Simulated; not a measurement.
Problem. Coulomb parameter of the 4d shell of neutral palladium in the model configuration [Kr] 4d8.5 5p1.5, as a second difference U = [E(n + 0.5) + E(n - 0.5) - 2 E(n)] / (0.5)^2 with all orbitals relaxed. "Bare": the charge of the atom changes with n. "Screened": the 5p shell takes up the change at fixed total charge, which measures U(4d,4d) + U(5p,5p) - 2 U(4d,5p). Method: scalar-relativistic Kohn-Sham, LDA (Slater exchange, Perdew-Wang correlation), spin-unpolarised, spherical densities, point nucleus; computed with a radial shooting solver on a logarithmic mesh with Libxc functionals. Estimate both.

Solution. U(bare) = 9.590 eV, U(screened by 5p) = 3.222 eV, against the Slater integral F0(4d,4d) = 17.261 eV with frozen orbitals. The step up makes a negative ion, whose loosely bound charge lowers the bare value.

Cost: 5 timed runs behind this took 0.16 to 0.21 s of wall time each (median 0.16 s), on one thread (processor not recorded).
